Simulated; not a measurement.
Results of a calculation; reference values are marked as such.
The mendelevium ion Md10+, configuration [Rn] 5f5. Level of theory: Dirac Kohn-Sham, BLYP, spin-unpolarised, spherical densities, finite nucleus; open shells fill j = l - 1/2 first; Fermi nuclear charge, rms radius 5.89 fm (estimated from 0.836 A^(1/3) + 0.57 fm) (a radial shooting solver on a logarithmic mesh with Libxc functionals).

Normalised radial functions P(r) = r R(r) (large component), r in bohr:

r	6p1/2
0.001013	0.0237
0.00117	0.0268
0.001351	0.0303
0.00156	0.0343
0.001802	0.0389
0.002081	0.0442
0.002403	0.0503
0.002775	0.0573
0.003205	0.0654
0.003672	0.0742
0.00424	0.0847
0.004897	0.0967
0.005656	0.1103
0.006531	0.1254
0.007543	0.1420
0.008711	0.1599
0.01006	0.1786
0.01162	0.1973
0.01331	0.2139
0.01537	0.2287
0.01775	0.2385
0.0205	0.2407
0.02368	0.2318
0.02735	0.2086
0.03158	0.1681
0.03648	0.1084
0.04212	0.0301
0.04826	-0.0572
0.05574	-0.1554
0.06437	-0.2459
0.07434	-0.3104
0.08585	-0.3288
0.09915	-0.2844
0.1145	-0.1709
0.1322	0.0005
0.1527	0.1973
0.175	0.3600
0.2021	0.4519
0.2334	0.4147
0.2695	0.2347
0.3113	-0.0531
0.3595	-0.3662
0.4151	-0.5965
0.4794	-0.6479
0.5537	-0.4758
0.6344	-0.1344
0.7326	0.3239
0.8461	0.7547
0.9771	1.0448
1.128	1.1355
1.303	1.0360
1.505	0.8100
1.738	0.5445
2.007	0.3127
2.3	0.1588
2.656	0.0647
3.068	0.0212
3.543	0.0054
4.091	0.0010

6p1/2: eigenvalue -191.53 eV, 4 radial nodes at r = 0.0442, 0.132, 0.304, 0.663 bohr, <r> = 1.18 bohr, 90 % of the charge inside 1.65 bohr.

Timing: the run behind this took 0.17 s of wall time on one thread (processor not recorded).
